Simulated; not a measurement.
Reaction (ligand exchange at the Si–C bond): `N[SiH2]CS[SiH3]` + `[OH][GeH3]` → `N[SiH2][O][GeH3]` + `CS[SiH3]`

Isolated molecules relaxed with PBE0-D4/def2-TZVP; ΔE leaves out vibrations. CBS: MP2 limit from def2 TZ/QZ plus the TZ coupled-cluster correction, frozen cores. DFT in def2-TZVPP. B3LYP here is the variant with VWN-RPA as its local correlation; programs differ in this. For Ge outer-core shells are correlated without core-valence functions, which leaves a few kJ/mol of doubt a bond. Scalar relativity is left out up to krypton. Each species was taken in one conformer, which may not be the lowest.

```
             level  ΔE (kJ/mol)
         r2SCAN-D4       -121.5
           PBE0-D4       -113.9
           ωB97M-V       -121.1
            B2PLYP       -127.9
             B3LYP       -128.7
   CCSD/def2-TZVPP       -126.3
     HF/def2-QZVPP       -147.5
SCS-MP2/def2-QZVPP       -126.8
```

(1) What does CCSD(T)/CBS give? (Estimate.)

Largest T1 diagnostic among the species: 0.012.

Answers

(1) The program gave: -121.8 kJ/mol. The listed levels differ from it by 0.3, 7.9, 0.7, -6.1, -6.9, -4.5, -25.7, -5.0 kJ/mol.

The D4 term adds +5.7 kJ/mol with B3LYP and +3.2 kJ/mol with PBE0; it sums over pairs of atoms, weighted by their polarisabilities, and B3LYP, whose exchange is more repulsive, gets the larger term. From PBE to PBE0 (25 % exact exchange), in def2-TZVPP and without D4, ΔE moves by −4.6 kJ/mol. In def2-TZVPP, CCSD(T) changes the Hartree–Fock value by +22.7 kJ/mol (the triples alone add +3.2 kJ/mol) and MP2 changes it by +23.6 kJ/mol.

CCSD(T)/CBS has its own doubt, a few kJ/mol and more with outer-core shells, so smaller differences from it don't rank the levels.

Wall-clock times of runs on species here (6 to 14 atoms): PBE0-D4/def2-TZVPP single point (4 runs), 0.4 to 3 s each on 2 to 4 threads, plus one NVIDIA H100 GPU for one of the runs; CCSD(T)/def2-QZVPP single point, 29 s on 4 threads. They ran on various AMD EPYC, Arm Neoverse and Intel Xeon processors. The hosts and some GPUs were shared, and the program was a development build.
